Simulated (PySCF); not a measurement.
# Substituent effects on chemical shifts

Parent skeleton `[CH2:1]=[CH:2][SiH:3]([C:4]#[N:5])[CH:6]=[O:7]`; one hydrogen on atom 1 is replaced by X. Hydrogens on one atom are averaged.

All values are calculated (PySCF 2.14): GIAO PBE0/pcSseg-1 shieldings, geometry: GFN2-xTB. In vacuum, single conformer, no relativistic terms, rapidly exchanging positions averaged.

References, each an isolated molecule treated in the same way: 13C (σref 186.93) and 29Si (σref 349.16) and 1H (σref 31.72) vs TMS; 15N (σref 267.73) vs NH3; 17O (σref 336.08) vs H2O.

Known members:
```
       X     C1     C2    Si3     C4     N5     C6     O7  H(C1)  H(C2)
     nPr  172.2  116.4  -84.7  125.8  369.4  238.7  942.8   7.07   5.97
    COOH  143.2  159.5  -89.0  122.7  359.3  232.7  839.3   7.06   7.41
     cPr  172.7  113.3  -76.1  123.7  367.4  241.1  943.2   6.19   5.82
N(SiH3)2  167.0   83.4  -77.9  126.4  365.6  238.5  934.4   7.09   4.36
    OCHO  158.5  100.5  -70.3  120.8  375.4  235.9  942.9   8.49   5.34
```

Four more derivatives gave (δ, ppm):
| compound | C1 | C2 | Si3 | C4 | N5 | C6 | O7 | H(C1) | H(C2) |
| --- | --- | --- | --- | --- | --- | --- | --- | --- | --- |
| 1 | 142.3 | 135.3 | -77.1 | 120.9 | 372.2 | 234.0 | 931.1 | 7.02 | 6.26 |
| 2 | 156.6 | 127.9 | -68.6 | 121.3 | 374.3 | 235.9 | 949.9 | 7.11 | 5.89 |
| 3 | 165.8 | 115.2 | -85.5 | 123.0 | 368.5 | 237.9 | 941.4 | 7.24 | 5.85 |
| 4 | 147.9 | 162.7 | -86.5 | 121.7 | 359.8 | 233.8 | 855.2 | 7.45 | 7.48 |

**Question.** Their substituents are CH2CN, CH3, CHO, ethynyl. Which is which?

**Answer.** 1: X = ethynyl (C#C/C=C\[Si@@H](C#N)C=O); 2: X = CH2CN (N#CC/C=C/[Si@@H](C#N)C=O); 3: X = CH3 (C/C=C\[Si@@H](C#N)C=O); 4: X = CHO (N#C[Si@@H](C=O)/C=C\C=O).

Unscaled 17O shifts of doubly bonded oxygen tend to come out too high, by tens of ppm or more. Experimental scales use liquid or dissolved standards, which lie at an offset from isolated NH3 (liquid NH3: subtract about 20 ppm) and H2O (liquid H2O: subtract about 36 ppm). Unscaled 15N shifts of sp2 nitrogen come out 20 to 40 ppm too high even then.

Time and hardware: 9 timed runs behind this (PBE0/pcSseg-1 NMR shielding; inputs of 14 to 21 atoms) took 95 s to 3.5 min of wall time each (median 2 min), on one thread of Intel Xeon at 2.5 GHz. The hosts were shared with other jobs, which can slow a run.
